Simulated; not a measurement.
Isolated molecules relaxed with PBE0-D4/def2-TZVP; ΔE leaves out vibrations. CCSD(T)/CBS is the MP2 limit (def2-TZVPP, def2-QZVPP) plus CCSD(T) − MP2 in def2-TZVPP, frozen cores. Functionals use def2-TZVPP. One conformer a species, not always the lowest. Close contacts that the SMILES don't draw, and that count in the energies: Cl···Al 2.56 Å in `C[CH]([AlH2])[SiH2]Cl`.

Consider the ligand exchange at the Si–C bond: `C[CH]([AlH2])[SiH2]Cl` + `CN[SiH2]F` → `CN([SiH2]F)[SiH2]Cl` + `C[CH2][AlH2]`.

```tsv
level	ΔE (kcal/mol)
B2PLYP	-8.2
MP2/def2-QZVPP	-7.1
```

Question: What does CCSD(T)/CBS give? (Best estimate.)

Answer: Computed: -7.1 kcal/mol. The listed levels differ from it by -1.1, 0.0 kcal/mol.

Largest T1 diagnostic among the species: 0.011.

In def2-TZVPP, CCSD(T) changes the Hartree–Fock value by +4.9 kcal/mol (the triples alone add +0.8 kcal/mol) and MP2 changes it by +5.0 kcal/mol.

CCSD(T)/CBS has its own doubt, a few kJ/mol and more with outer-core shells, so smaller differences from it don't rank the levels.

Wall-clock times of runs on species here: PBE0-D4/def2-TZVP vibrational analysis (2 runs), 58 s to 3.2 min each. They ran on 2 threads of AMD EPYC 7R13 (where recorded). Some shared hosts; development build.
